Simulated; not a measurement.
Th LX, configuration [Ar] 3d10 4s2 4p1. Calculated with a radial shooting solver on a logarithmic mesh with Libxc functionals: non-relativistic Kohn-Sham, LDA (Slater exchange, Perdew-Wang correlation), spin-unpolarised, spherical densities, point nucleus; relativity is left out, which matters for an element this heavy.

Normalised radial functions P(r) = r R(r), r in bohr:

r,2p
0.00144,0.0278
0.001831,0.0442
0.002327,0.0698
0.002958,0.1097
0.003731,0.1686
0.004743,0.2604
0.006029,0.3973
0.007665,0.5968
0.009744,0.8794
0.01239,1.2640
0.01562,1.7426
0.01986,2.3374
0.02525,2.9843
0.03209,3.5808
0.0408,3.9737
0.05145,4.0040
0.06541,3.5776
0.08315,2.7426
0.1057,1.7355
0.1344,0.8636
0.1695,0.3306
0.2154,0.0846
0.2739,0.0135
0.3482,0.0012
0.4426,0.0000
0.5582,0.0000
0.7096,0.0000
0.902,0.0000

2p: eigenvalue -19426.2 eV, 0 radial nodes, <r> = 0.0592 bohr, 90 % of the charge inside 0.0954 bohr.

The calculation behind this needed 0.07 s of wall time on one thread (processor not recorded).
